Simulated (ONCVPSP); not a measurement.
# Which change was made? (Ac, ONCV)

* Element: actinium (Ac)
* Generator: ONCVPSP 4.0.1
* Type: optimised norm-conserving Vanderbilt (ONCV)
* Functional: PBEsol
* Relativity: scalar-relativistic
* Frozen core: [Xe] 4f14 5d10
* Valence charge: 11
* Reference configuration: 6s2 6p6 6d1 7s1 (charge +1)
* Partial waves: 6s+7s: rc 2.85 bohr, ncon 4, nbas 7, qcut 5.6 1/bohr, 2 projectors; 6p: rc 3.20 bohr, ncon 3, nbas 7, qcut 4.8 1/bohr, 2 projectors, debl 1.2 Ha; 6d: rc 4.00 bohr, ncon 4, nbas 8, qcut 4.1 1/bohr, 1 projector; f scattering state at 0.23 Ha: rc 3.70 bohr, ncon 3, nbas 6, qcut 2.6 1/bohr, 3 projectors, debl 0.6 Ha
* Local potential: polynomial inside 2.30 bohr (lpopt 5, dvloc0 1 Ha)
* Core correction: Teter function, fcfact 4, rcfact 1.05

In the p channel the program set the typed energies aside and used -0.952, 0.050 Ha. In the f channel the program set the typed energies aside and used -0.207, 0.393, 0.993 Ha.

Cutoffs, loose and tight: the cutoffs (Ha) at which the residual kinetic energy of the hardest occupied pseudo-wave falls to 1 and 0.1 mHa per electron. They do not see the model core or the augmentation charge, which bear on the density cutoff. Test errors are all-electron minus pseudo excitation energies from the reference, over the configurations 6s2 6p6 6d1 7s2; 6s2 6p6 6d1 7s0; 6s2 6p6 6d0 7s0; 6s2 6p6 6d1.5 7s1.5; variants that change the core or the reference have their own tests. The largest error is taken over the tests solved by every variant that gives reliable tests at all, those not shown here included: 6s2 6p6 6d1 7s0; 6s2 6p6 6d1 7s2; 6s2 6p6 6d1.5 7s1.5.

The base gives: outcome: generated, projector energies reset by the program; cutoff, loose: 8.7 Ha; cutoff, tight: 11 Ha; bound ghosts: f; GHOST(+) flags above zero: f; largest test error (meV): -3.2.

**Question.** After one change the result is: outcome: generated, projector energies reset by the program; cutoff, loose: 4.8 Ha; cutoff, tight: 6.9 Ha; bound ghosts: f; GHOST(+) flags above zero: f; largest test error (meV): -5.7. Which change was it?
A. s: rc 3.32
B. s: rc 2.3
C. s: rc 3.9
D. s: rc 1.98; local potential polynomial inside 1.98 bohr (lpopt 5, dvloc0 1 Ha)

**Answer.** C. The others give: s: rc 3.32 → outcome: generated, projector energies reset by the program; cutoff, loose: 6.8 Ha; cutoff, tight: 8.9 Ha; bound ghosts: s, f; GHOST(+) flags above zero: f; largest test error (meV): -4.6 | s: rc 2.3 → outcome: generated, projector energies reset by the program; cutoff, loose: 11 Ha; cutoff, tight: 13 Ha; bound ghosts: f; GHOST(+) flags above zero: s, f; largest test error (meV): -2.2 | s: rc 1.98; local potential polynomial inside 1.98 bohr (lpopt 5, dvloc0 1 Ha) → outcome: failed: ERROR pspot: first pseudo wave function has node, program will stop.

Cost: 5 timed runs behind this (1 unconverged or failed) lasted 0.21 to 6.3 s of wall time each (median 6 s), on one thread (processor not recorded).
